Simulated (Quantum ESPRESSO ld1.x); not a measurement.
The numbers below are computed, except where a source is named.
Ac4+, configuration [Hg] 6p5.

Code: ld1.x of Quantum ESPRESSO 7.5. Model: Dirac Kohn-Sham, revPBE, spin-unpolarised, spherical densities, point nucleus; open shells fill j = l - 1/2 first.

Energy parts (eV):
part                    energy
total                  -701609
kinetic                 846324
electron-nucleus      -1796285
Hartree                 260598
exchange-correlation    -12246

Orbitals (lengths in bohr, moments of r in powers of bohr):
orbital  occ.  eigenvalue (eV)       <r^4>      <r>
1s1/2       2          -106929   2.327e-07  0.01431
2s1/2       2         -19746.6  0.00003213  0.05940
2p1/2       2         -19016.1  0.00001858  0.04832
2p3/2       4         -15764.8  0.00003335  0.05815
3s1/2       2         -4949.24    0.001147   0.1545
3p1/2       2         -4618.78   0.0009798   0.1455
3p3/2       4         -3876.32    0.001502   0.1632
3d3/2       4         -3349.01   0.0009602   0.1410
3d5/2       6         -3195.93    0.001087   0.1463
4s1/2       2         -1255.81     0.02377   0.3374
4p1/2       2         -1108.71     0.02447   0.3365
4p3/2       4         -918.523     0.03628   0.3723
4d3/2       4         -683.041     0.03907   0.3709
4d5/2       6         -647.801     0.04366   0.3819
4f5/2       6         -339.264     0.05053   0.3760
4f7/2       8         -330.387     0.05340   0.3816
5s1/2       2         -296.335      0.4588   0.7145
5p1/2       2         -241.054      0.5656   0.7477
5p3/2       4         -198.381      0.8480   0.8274
5d3/2       4         -117.937       1.551   0.9424
5d5/2       6         -111.737       1.753   0.9714
6s1/2       2         -73.6761       10.62    1.571
6p1/2       2         -57.7548       16.33    1.740
6p3/2       3         -50.2369       24.41    1.927

The highest occupied level is 6p3/2 at -50.237 eV. For comparison, the ionisation energy in NIST's Atomic Spectra Database is 55 eV (theoretical). In exact Kohn-Sham theory the highest level is minus the ionisation energy, but local and semilocal functionals leave it too shallow, through self-interaction and a potential that decays too fast; potentials with the right tail come closer.

Beside tabulated values, note that spin-unpolarised runs miss the spin-polarisation part of the exchange energy of open shells.

Time and hardware: the calculation behind this needed 0.94 s of wall time on one thread (processor not recorded).
